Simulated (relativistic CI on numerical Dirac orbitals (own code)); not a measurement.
Radial Dirac CI calculation of In III.

Command:

```sh
python run_levels.py task.json out
```

Input:

```
atom In  Z=49  charge=2  electrons=47
nucleus A=115  rms_radius_fm=4615.6000
hamiltonian dirac-coulomb  breit=on  qed=on  c_scale=1
orbitals kli  potential=per-configuration
slater_scale 1
correlation none
mixing on
grid step=0.0125 r_max=67.1
scf mixing=0.4 start=green max_iterations=97 tolerance=2e-08 node_fill=0.05
configurations
  [Kr] 4d10 5s
end
```

Output:

```
SCF 1: [Kr] 4d10 5s
 iter      energy (Ha)   residual   last orbital (Ha)
    1     -3520.616546   7.33e-01     -0.69166
    2     -3522.301923   4.03e-01     -0.63929
    3     -3522.974172   3.81e-02     -0.59319
    4     -3522.985319   2.33e-02     -0.59314
    5     -3522.986321   9.62e-03     -0.59208
    6     -3522.985810   7.90e-04     -0.59118
    7     -3522.985744   2.30e-05     -0.59101
    8     -3522.985737   4.21e-05     -0.59100
    9     -3522.985742   1.80e-06     -0.59101
   10     -3522.985742   5.14e-08     -0.59100
   11     -3522.985742   7.19e-09     -0.59100
orbital energies (Ha): 3d3/2 -21.4131  3d5/2 -21.1539  4s -1.8459  4p1/2 -2.9504  4p3/2 -2.9336  4d3/2 -2.3131  4d5/2 -2.2805  5s -0.5910
configuration averages (Ha): Dirac-Coulomb, Breit, QED
  5s                           -3522.985742    0.941515    0.095965
levels: no., configuration, term, J, E (cm-1), weight
   1 5s                     2S   1/2              0.0  1.00
lowest total energy -3521.948262 Ha
end: converged
```

Against the reference input this run has: nuclear radius 4615.6 fm. The reference run ends at -5872.721737 Ha with Breit and QED terms. The iteration limit was 97 against 150. With a changed speed of light or nuclear radius the levels are not those of the real ion, and the QED model is not rescaled. This setting is bad on purpose; its numbers may not be properties of the ion.

Run time about 0.079 s of CPU on one thread of Neoverse-V1 (shared host).
